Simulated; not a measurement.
PBE exchange is replaced step by step with exact exchange (0 % is PBE, 25 % PBE0; no dispersion term), basis def2-SVP. System: Co(NO)(CO)2(CNMe) (C₄H₃CoN₂O₃). The state is a singlet with charge 0. Geometry: r2SCAN-D4/def2-SVP.

Geometry of the singlet:

```tsv
atom	x (Å)	y (Å)	z (Å)
Co1	0.2985	-0.1139	-1.4801
N2	0.9682	1.1908	-2.2176
O3	1.4398	2.0957	-2.7673
C4	1.2708	-1.6063	-1.5092
O5	1.9136	-2.5606	-1.5493
C6	-1.2831	-0.6308	-2.1160
O7	-2.2991	-0.9498	-2.5536
C8	-0.0346	0.1131	0.3089
N9	-0.2344	0.2859	1.4564
C10	-0.4631	0.5008	2.8276
H11	0.4923	0.6361	3.3584
H12	-0.9891	-0.3618	3.2654
H13	-1.0799	1.4009	2.9764
```

```json
{"exact exchange (%)": "0", "HOMO (eV)": "-5.32", "LUMO (eV)": "-2.43", "gap (eV)": "2.89"}
{"exact exchange (%)": "15", "HOMO (eV)": "-5.99", "LUMO (eV)": "-1.81", "gap (eV)": "4.18"}
{"exact exchange (%)": "25", "HOMO (eV)": "-6.42", "LUMO (eV)": "-1.37", "gap (eV)": "5.05"}
{"exact exchange (%)": "40", "HOMO (eV)": "-7.00", "LUMO (eV)": "-0.67", "gap (eV)": "6.33"}
```

Fit a straight line to the column «gap (eV)» against the share of exact exchange and predict its value at 10 %.

With x = exact exchange (%) and y = gap (eV): mean x = 20, mean y = 4.613; Σ(x − x̄)(y − ȳ) = 73.15, Σ(x − x̄)² = 850; slope b = 0.08606, intercept a = ȳ − b·x̄ = 2.892. The residuals of the fitted rows reach 0.01. At x = 10 the line gives 2.892 + (0.08606 × 10) = 3.75; the run gave 3.75, the same within rounding.

Time and hardware: 5 timed runs behind this (inputs of 13 atoms) took 2.1 to 4.3 s of wall time each (median 3.5 s), on 4 threads of Arm Neoverse V1. Launch command: `dft run in.yaml --threads 4 --pin off --events-out ev --progress --plain --max-ram 4787MiB`. The hosts were shared, and the program was a development build.
